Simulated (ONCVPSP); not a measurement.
Transferability test, ONCV potential for nobelium (No)

- Element: No
- Generator: ONCVPSP 4.0.1
- Type: optimised norm-conserving Vanderbilt (ONCV)
- Functional: PBEsol
- Relativity: scalar-relativistic
- Frozen core: [Xe] 4f14 5d10
- Valence charge: 24
- Reference configuration: 5f14 6s2 6p6 7s1.75 (charge +0.25)
- Partial waves: 6s+7s: rc 2.20 bohr, ncon 5, nbas 8, qcut 6.1 1/bohr, 2 projectors; 6p: rc 1.65 bohr, ncon 4, nbas 7, qcut 4.3 1/bohr, 1 projector; d scattering state at 0.31 Ha: rc 1.75 bohr, ncon 4, nbas 8, qcut 5.8 1/bohr, 1 projector; 5f: rc 1.15 bohr, ncon 4, nbas 9, qcut 17.6 1/bohr, 2 projectors, debl 1.6 Ha
- Local potential: polynomial inside 0.95 bohr (lpopt 5, dvloc0 -1 Ha)
- Core correction: none

In the d channel the program set the typed energies aside and used 0.050 Ha.

Energies are relative to the spin-unpolarised reference configuration 5f14 6s2 6p6 7s1.75; without spin polarisation the order of configurations can differ from experiment.

```
valence configuration  charge  ΔE all-electron (eV)  error AE − PS (meV)
     5f14 6s2 6p6 7s2       0                -1.204                 +0.9
     5f14 6s2 6p6 7s0      +2                18.539                  -13
```

(1) What are ΔE and the potential's error for 5f13 6s2 6p6 6d1 7s2?

(2) What are ΔE and the potential's error for 5f14 6s2 6p6 7s1?

Levels in the configuration 5f13 6s2 6p6 6d1 7s2:

```tsv
level	all-electron (eV)	pseudo (eV)
5f	-11.042	-11.067
6s	-68.775	-68.946
6p	-29.288	-29.286
7s	-5.104	-5.120
6d	-1.416	-1.396
```

Note: ghosts flagged at negative energy: s at -372.0 eV, p at -203.7 eV, d at -44.6 eV; no localised positive-energy state flagged. A true bound ghost makes a file unfit for plane-wave use.

## Answers

(1) ΔE = 6.481 eV all-electron; the error (AE − PS) is +48 meV.

(2) ΔE = 5.698 eV all-electron; the error (AE − PS) is -4.3 meV.

Time and hardware: the ONCVPSP run behind this needed 7.6 s on one thread (processor not recorded).
